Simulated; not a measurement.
No2+, configuration [Rn] 5f13 6d1 (not the ground configuration).

Method: Dirac Kohn-Sham, BLYP, spin-unpolarised, spherical densities, finite nucleus; open shells fill j = l - 1/2 first; Fermi nuclear charge, rms radius 5.9 fm (estimated from 0.836 A^(1/3) + 0.57 fm); computed with a radial shooting solver on a logarithmic mesh with Libxc functionals.

Energy parts (eV):
total: -1000295.87
kinetic: 1306512.95
electron-nucleus: -2656635.27
Hartree: 365720.56
exchange-correlation: -15894.11

Orbitals (lengths in bohr, moments of r in powers of bohr; r(max) is where P^2 peaks; r(90%) holds 90 % of the orbital's charge):
orbital,occ.,eigenvalue (eV),r(max),<1/r>,r(90%),small-component weight
1s1/2,2,-149499.0,0.006636,149.4,0.0218,1.63e-01
2s1/2,2,-29098.38,0.04114,38.79,0.0764,3.92e-02
2p1/2,2,-28213.56,0.02830,38.92,0.0654,3.96e-02
2p3/2,4,-21726.13,0.03864,25.71,0.0810,3.18e-02
3s1/2,2,-7589.439,0.1170,13.91,0.186,1.37e-02
3p1/2,2,-7172.293,0.1074,13.85,0.178,1.37e-02
3p3/2,4,-5637.777,0.1276,10.34,0.207,1.14e-02
3d3/2,4,-4981.705,0.09729,10.24,0.184,1.13e-02
3d5/2,6,-4691.607,0.1025,9.622,0.191,1.07e-02
4s1/2,2,-2055.686,0.2591,5.964,0.387,5.16e-03
4p1/2,2,-1859.256,0.2540,5.864,0.387,5.07e-03
4p3/2,4,-1438.990,0.2920,4.662,0.441,4.18e-03
4d3/2,4,-1129.498,0.2784,4.491,0.442,3.96e-03
4d5/2,6,-1055.792,0.2888,4.271,0.457,3.76e-03
4f5/2,6,-647.9111,0.2400,4.038,0.448,3.42e-03
4f7/2,8,-627.1931,0.2444,3.956,0.455,3.34e-03
5s1/2,2,-489.9852,0.5249,2.719,0.770,1.82e-03
5p1/2,2,-407.5127,0.5342,2.609,0.797,1.72e-03
5p3/2,4,-296.6091,0.6092,2.145,0.914,1.38e-03
5d3/2,4,-175.9733,0.6418,1.927,1.01,1.15e-03
5d5/2,6,-159.6645,0.6650,1.837,1.06,1.07e-03
6s1/2,2,-82.2547,1.095,1.131,1.71,4.45e-04
6p1/2,2,-57.2078,1.180,1.007,1.92,3.59e-04
6p3/2,4,-39.8716,1.401,0.8039,2.33,2.42e-04
5f5/2,6,-26.5112,0.7738,1.332,1.59,6.06e-04
5f7/2,7,-24.0624,0.7905,1.289,1.66,5.73e-04
6d3/2,1,-15.0512,1.935,0.5196,3.74,9.63e-05
6d5/2,0,-14.1073,2.059,0.4874,3.95,8.42e-05

The highest occupied level is 6d3/2 at -15.051 eV. The electron density at the nucleus is 1.45e+07 e/bohr^3. Summed over all electrons, <r^2> = 54.95 bohr^2, which gives a Langevin (diamagnetic) susceptibility term of -43.5 x 10^-6 cm^3/mol. The density falls to 0.001 e/bohr^3 at r = 3.75 bohr.

The calculation behind this took 0.25 s of wall time on one thread (processor not recorded).
